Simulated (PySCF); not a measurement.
Can point charges reproduce the dipole moment of `N#CC1=C[S@](=O)CCC1`?

Coordinates (GFN2-xTB, Å) and charges (e) from the PBE0/pcSseg-1 density (PySCF):

```tsv
atom	x	y	z	Mulliken	IAO	Hirshfeld	ESP-fitted
N1	3.518	0.779	1.142	-0.2296	-0.2263	-0.2081	-0.4106
C2	2.448	0.636	0.757	+0.1557	+0.1362	+0.0807	+0.2644
C3	1.132	0.442	0.265	-0.2707	-0.0305	+0.0205	+0.0839
C4	0.293	1.477	0.233	-0.1670	-0.3088	-0.0509	-0.3141
S5	-1.410	1.436	-0.386	+0.7053	+1.1208	+0.3445	+0.3239
O6	-2.194	2.170	0.605	-0.6044	-0.8953	-0.3626	-0.4332
C7	-1.626	-0.376	-0.047	-0.3335	-0.4073	-0.0784	-0.2152
C8	-0.546	-1.103	-0.824	-0.2584	-0.2661	-0.0662	-0.1565
C9	0.816	-0.967	-0.149	-0.1023	-0.2605	-0.0595	-0.0311
H10	0.586	2.458	0.575	+0.1549	+0.1897	+0.0681	+0.2614
H11	-2.624	-0.637	-0.395	+0.1678	+0.1650	+0.0553	+0.1578
H12	-1.566	-0.539	1.028	+0.1672	+0.1582	+0.0498	+0.1473
H13	-0.501	-0.683	-1.833	+0.1445	+0.1433	+0.0395	+0.0771
H14	-0.791	-2.163	-0.916	+0.1480	+0.1577	+0.0561	+0.0875
H15	1.605	-1.326	-0.816	+0.1616	+0.1637	+0.0566	+0.0748
H16	0.851	-1.595	0.748	+0.1609	+0.1601	+0.0547	+0.0825
```

Q: Form Σ q r in debye for every column and set it beside the full dipole.

A: The full density gives (-1.39, -3.75, -2.60) D, 4.77 D in size; dipole vectors point from the negative to the positive end.

```csv
scheme,μx,μy,μz,size (D),share of the full size (%),angle to the full dipole (°)
Mulliken,-1.23,-4.52,-4.16,6.27,131,9
IAO,0.11,-3.98,-5.51,6.80,143,26
Hirshfeld,-1.02,-2.47,-2.54,3.69,77,11
ESP-fitted,-1.44,-3.74,-2.61,4.79,100,1
```

Q: Which set comes closest?

A: Length of the difference vector: ESP-fitted 0.05 D, Hirshfeld 1.33 D, Mulliken 1.75 D, IAO 3.28 D. Closest: ESP-fitted. ESP charges are fitted to the potential around the molecule, whose slowest-falling term is the dipole's. 

Q: What is left for the Hirshfeld atoms' own dipoles?

A: The shares of the density sum to the whole, so what Σ q r misses lies in dipoles about the nuclei. The atomic dipoles sum to (-1.39, -3.75, -2.60) − (-1.02, -2.47, -2.54) = (-0.37, -1.28, -0.06) D, 1.33 D in size.

Q: With the origin at the mean of the coordinates, (0.000, 0.001, -0.001) Å, which are the largest single terms, by size, of the Mulliken dipole along the direction of the full one?

A: O6 +4.05, N1 +2.49, C8 -1.83, H10 -1.80, H14 +1.73 D; all 16 atoms together +6.18 D. The single terms depend on the origin, their sum doesn't.

Q: Give the size of the full dipole in other units.

A: 4.77 D = 1.876 au = 0.993 e·Å = 15.90 × 10⁻³⁰ C·m.

One conformer (not necessarily the lowest) at the GFN2-xTB geometry, without solvent, vibrations or thermal averaging.

Cost: the PBE0/pcSseg-1 NMR shielding run behind this (16 atoms in its input) needed 47 s (wall time) on one thread of Intel Xeon Platinum 8488C, with a peak memory of 0.85 GiB. The host was shared with other jobs.
